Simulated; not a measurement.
Ge3C4, relaxed as a quintet with UKS PBE0-D4/def2-SVP, starting from the PBE0-D4/def2-SVP geometry of the neutral singlet. Force threshold 0.02 eV/Å.

The relaxation made no stability test and no search for a lower SCF solution. At PBE0-D4/def2-SVP a singlet of charge 0 lies 3.13 eV below the quintet, each at its own geometry. The structure comes from a short search, and lower isomers may exist.

Start:

```
atom    x (Å)    y (Å)    z (Å)
 Ge1  -0.8907  -0.7306  -1.8415
 Ge2   0.6408   0.5999   1.9868
 Ge3   1.1584   0.6056  -0.6745
  C4   0.2173  -1.4485  -0.2982
  C5   0.6647  -1.0610   0.8178
  C6  -0.6720   1.2118   0.5627
  C7  -1.1186   0.8229  -0.5531
```

Q: Estimate the energy that the relaxation releases and the steps that it takes.

A: 41.9 kcal/mol, in 31 steps; 3 min on 4 threads of Arm Neoverse V2 on a shared host. The force fell under the threshold at step 6, but the optimiser went on and released 0.918 eV more. No frequencies were taken in this run, so the end may be a saddle point.

Q: Does the start keep its bonding and symmetry?

A: Bonds lost: Ge1–C4, Ge2–Ge3, Ge3–C5, Ge3–C6, Ge3–C7 (atoms count from 1). Point group C2v at the start, C2 at the end, both within 0.05 Å.

Q: Predict the relaxed structure.

A: 
Cartesian coordinates in Å:
```
Ge -1.3324 -0.0393 -1.9000
Ge -0.0128 0.2240 2.0997
Ge 1.3536 -0.3589 -1.8468
C 1.2290 -1.0676 -0.0841
C 0.9955 -1.0262 1.1566
C -1.0072 1.2436 0.8996
C -1.2257 1.0246 -0.3251
```
Bond lengths: 4 × C–Ge 1.86 to 1.90 Å; 2 × C–C 1.26 Å; 1 × Ge–Ge 2.71 Å.
